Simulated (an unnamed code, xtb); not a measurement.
# Isomers of CH5BeNS in order of energy

7 gas-phase structures of CH5BeNS, found in a search over its isomers (lower ones may exist). Each was relaxed with GFN2-xTB; where two conformers were screened, the lower at r2SCAN-D4/def2-SVP is listed:

A. `[BeH][NH]SC`, a singlet
B. `[BeH][S]CN`, a singlet
C. `C[S][Be][NH2]`, a singlet
D. `[BeH][NH]CS`, a singlet
E. a singlet given by its coordinates
F. `C[NH][Be][SH]`, a singlet
G. a singlet given by its coordinates

E (Å):

```xyz
9

C    -1.8551   -1.6519    1.1334
Be   -0.3258   -2.3016    0.8534
N    -1.2359   -1.3083   -0.1921
S     1.3965   -3.1932    0.8891
H    -2.0706   -0.7433    1.6856
H    -2.8002   -2.1609    0.9770
H    -1.7943   -1.6300   -0.9733
H    -1.1041   -0.3109   -0.3064
H     1.3201   -3.7528    2.0760
```

Close contacts (Å): C1–Be2 1.69, C1–N3 1.50, Be2–N3 1.71, Be2–S4 1.94, C1–H5 1.08, C1–H6 1.08, N3–H7 1.01, N3–H8 1.01, S4–H9 1.31.

G (Å):

| atom | x (Å) | y (Å) | z (Å) |
| --- | --- | --- | --- |
| C | -1.1718 | -1.6068 | -1.0427 |
| Be | -2.4067 | 0.0332 | -0.0638 |
| N | -2.3293 | -1.7312 | -0.1482 |
| S | -0.6890 | 0.1359 | -1.0045 |
| H | -3.3139 | 0.7703 | 0.4533 |
| H | -2.0408 | -2.1178 | 0.7455 |
| H | -3.0417 | -2.3518 | -0.5226 |
| H | -0.3322 | -2.2391 | -0.7373 |
| H | -1.4519 | -1.8702 | -2.0640 |

Close contacts (Å): C1–N3 1.47, C1–S4 1.81, Be2–N3 1.77, Be2–S4 1.96, C1–H8 1.09, C1–H9 1.09, Be2–H5 1.28, N3–H6 1.02, N3–H7 1.02.

**Question.** Estimate their order in r2SCAN-D4/def2-SVP energy at these geometries, lowest first.

**Answer.** Calculated order at r2SCAN-D4/def2-SVP: C (0.000), F (0.094), E (0.981), G (1.114), B (1.799), D (1.910), A (2.439) eV.

Energies above the lowest of each column, in eV; the last columns are at PBE0-D3(BJ)/pcseg-1 geometries and were run for some of them only (a dash: not run or not comparable):

```tsv
structure	GFN2-xTB	HF/STO-3G	r2SCAN-D4/def2-SVP	PBE0-D3(BJ)/pcseg-1	CCSD(T)/def2-TZVP
C	0.719	0.000	0.000	0.000	0.000
F	0.472	0.058	0.094	0.109	0.147
E	1.288	0.883	0.981	0.929	1.024
G	0.000	0.492	1.114	–	–
B	0.685	2.003	1.799	–	–
D	0.757	2.306	1.910	–	–
A	1.052	2.232	2.439	–	–
```

CCSD(T)/def2-TZVP puts C lowest of those it was run on; GFN2-xTB picks G. Some further structures that were screened fall inside this span and aren't listed. Flexible structures stand in one conformer each, not always the lowest. Frequencies (PBE0-D3(BJ)/pcseg-1) were run for C, E, F alone.

Over these structures GFN2-xTB departs from r2SCAN-D4/def2-SVP by 0.813 eV on average once a common shift is removed. The r2SCAN-D4/def2-SVP energy: about 1.4 s on a shared host (unnamed code).

Hardware used for the timed runs behind this: 2 threads of AMD EPYC 7R43 (Zen 3). The machines were shared, and the unnamed code was a development build.
